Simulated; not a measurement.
`C[CH](Cl)[GeH2][F]` + `[CH3][GaH2]` → `[CH3][GaH][GeH2][F]` + `CCCl`  (formal exchange of groups at a Ge–C bond)

Isolated molecules relaxed with PBE0-D4/def2-TZVP; ΔE leaves out vibrations. CBS: MP2 limit from def2 TZ/QZ plus the TZ coupled-cluster correction, frozen cores. DFT in def2-TZVPP. B3LYP here is the variant with VWN-RPA as its local correlation; programs differ in this. For Ga, Ge outer-core shells are correlated without core-valence functions, which leaves a few kJ/mol of doubt a bond. Scalar relativity is left out up to krypton. Each species was taken in one conformer, which may not be the lowest.

`C[CH](Cl)[GeH2][F]`:

Cartesian coordinates in Å:
```
C 0.242 1.272 0.643
C 0.366 -0.230 0.563
Cl -0.487 -1.028 1.933
Ge -0.442 -1.017 -1.041
F 0.353 -0.250 -2.398
H 0.678 1.652 1.569
H -0.802 1.588 0.602
H 0.771 1.724 -0.201
H 1.407 -0.545 0.641
H -0.159 -2.518 -1.165
H -1.927 -0.648 -1.144
```

`[CH3][GaH2]`:

Cartesian coordinates in Å:
```
C 0.865 -0.255 -0.071
Ga -1.021 0.272 0.099
H 1.459 0.631 -0.322
H 1.265 -0.673 0.854
H 1.006 -0.973 -0.882
H -1.900 0.487 -1.190
H -1.674 0.510 1.511
```

`[CH3][GaH][GeH2][F]`:

Z-matrix (Å, degrees):
```
C
Ga 1 1.962
H 1 1.094 2 109.4
H 1 1.089 2 112.0 3 -120.7
H 1 1.093 2 110.1 3 117.4
Ge 2 2.459 1 120.0 3 115.8
H 2 1.575 1 121.7 3 -63.9
F 6 1.761 2 106.9 1 0.7
H 6 1.545 2 116.1 1 -115.3
H 6 1.545 2 116.1 1 116.6
```

`CCCl`:

Cartesian coordinates in Å:
```
C 0.436 -0.499 0.444
C -0.251 0.499 -0.452
Cl -2.029 0.408 -0.291
H 1.519 -0.417 0.322
H 0.137 -1.519 0.195
H 0.193 -0.316 1.492
H -0.031 0.320 -1.504
H 0.025 1.524 -0.206
```

| level | ΔE (kcal/mol) | difference from CCSD(T)/CBS |
| --- | --- | --- |
| PBE-D4 | -14.2 | -2.6 |
| r2SCAN-D4 | -13.0 | -1.4 |
| PBE0-D4 | -13.8 | -2.2 |
| B3LYP-D4 | -13.8 | -2.2 |
| ωB97M-V | -11.9 | -0.3 |
| r2SCAN | -13.2 | -1.6 |
| B3LYP | -15.2 | -3.6 |
| HF/def2-TZVPP | -13.5 | -1.9 |
| MP2/def2-TZVPP | -10.3 | 1.3 |
| SCS-MP2/def2-TZVPP | -10.8 | 0.8 |
| CCSD(T)/def2-TZVPP | -11.5 | 0.1 |
| HF/def2-QZVPP | -13.5 | -1.9 |
| MP2/def2-QZVPP | -10.4 | 1.2 |
| SCS-MP2/def2-QZVPP | -10.8 | 0.8 |
| MP2/CBS(def2) | -10.4 | 1.2 |
| CCSD/CBS(def2) | -12.1 | -0.5 |
| CCSD(T)/CBS | -11.6 | 0 |

Largest T1 diagnostic among the species: 0.012.

The D4 term adds +1.4 kcal/mol with B3LYP and +0.7 kcal/mol with PBE0; it sums over pairs of atoms, weighted by their polarisabilities, and B3LYP, whose exchange is more repulsive, gets the larger term. In def2-TZVPP, CCSD(T) changes the Hartree–Fock value by +2.1 kcal/mol (the triples alone add +0.5 kcal/mol) and MP2 changes it by +3.2 kcal/mol.

CCSD(T)/CBS has its own doubt, a few kJ/mol and more with outer-core shells, so smaller differences from it don't rank the levels.

Wall times of runs on species here (7 to 11 atoms): PBE-D4/def2-TZVPP single point (4 runs), 1.6 to 4.9 s each on 2 to 4 threads; B3LYP-D4/def2-TZVPP single point (4 runs), 2.2 to 9.6 s each on 2 to 4 threads; B97M-V/def2-TZVPP single point (2 runs), 6.5 to 7.5 s each on 2 threads; wB97M-V/def2-TZVPP single point (4 runs), 7.5 to 21 s each on 2 to 4 threads; PBE0-D4/def2-TZVP relaxation (4 runs), 9.5 to 40 s each on 2 to 4 threads, plus one NVIDIA H100 GPU for one of the runs; PBE0-D4/def2-TZVP vibrational analysis (2 runs), 51 to 66 s each on 2 threads. They ran on various AMD EPYC and Arm Neoverse processors (where recorded). Some hosts and some GPUs were shared with other jobs. The program was a development build.
